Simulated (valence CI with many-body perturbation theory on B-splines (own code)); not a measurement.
Values are calculated unless marked as measured or tabulated.
**Rf40+: magnetic and hyperfine properties of the levels**

Level of theory: valence CI with perturbative core correlation (CI+MBPT): four valence electrons over a frozen Dirac-Fock core [Kr] 4d10 4f14, a basis of 11 s, 11 p, 10 d, 8 f, 5 g, 2 h functions for each j, with the one-electron correlation potential Σ1, the two-electron term Σ2, the three-electron term Σ3, Breit, model QED; selected CI, second order for the rest, scaled by the run's own slope (own B-spline code, finite nucleus).

No measured spectrum was set against this ion. As an estimate, large intervals hold to a few tenths of a per cent, small ones and those within an open d or f shell to about a per cent. The list stops below the first excitations out of the core. The start configuration was taken from a lighter ion of the sequence.

A/g_I is the dipole constant over the nuclear g factor μ/I (μ in nuclear magnetons, uniformly magnetised nucleus), B/Q the quadrupole constant per barn. Both hold the static response of the core; the bare values leave it out. Large factors of s and p1/2 electrons are usually good to 5 to 10 %; those of open d and f shells near neutrality can be off by tens of per cent, and small factors of p3/2, d and f electrons come from cancelling terms and can be off by a factor of two or in sign, in half-filled shells by more. B is blank for J = 1/2, where it vanishes, and for nearly pure S terms. Energies count from the lowest level. Levels with J = 0 are left out.

Levels are named by their leading jj configuration (3d3/2^4 stands for four electrons in 3d with j = 3/2), which in mixed levels can hold well under half, so a name can repeat and another be missing.

```json
{"Level": "(5s^2 5p1/2 5p3/2) J=1", "E (cm⁻¹)": "1281100", "g": "1.498", "A/g_I (MHz)": "-244000", "A/g_I bare": "-239000", "B/Q (MHz/b)": "68300", "B/Q bare": "65300"}
{"Level": "(5s^2 5p1/2 5p3/2) J=2", "E (cm⁻¹)": "1306700", "g": "1.169", "A/g_I (MHz)": "356000", "A/g_I bare": "342000", "B/Q (MHz/b)": "126000", "B/Q bare": "121000"}
{"Level": "(5s 5p1/2^2 5p3/2) J=2", "E (cm⁻¹)": "2033200", "g": "1.526", "A/g_I (MHz)": "867000", "A/g_I bare": "833000", "B/Q (MHz/b)": "129000", "B/Q bare": "123000"}
{"Level": "(5s 5p1/2^2 5p3/2) J=1", "E (cm⁻¹)": "2118700", "g": "1.119", "A/g_I (MHz)": "-744000", "A/g_I bare": "-720000", "B/Q (MHz/b)": "80800", "B/Q bare": "77300"}
```

Run time: the calculation behind this took 98 s of wall time on one thread of Arm Neoverse V1. The host was shared, so the time is rough.
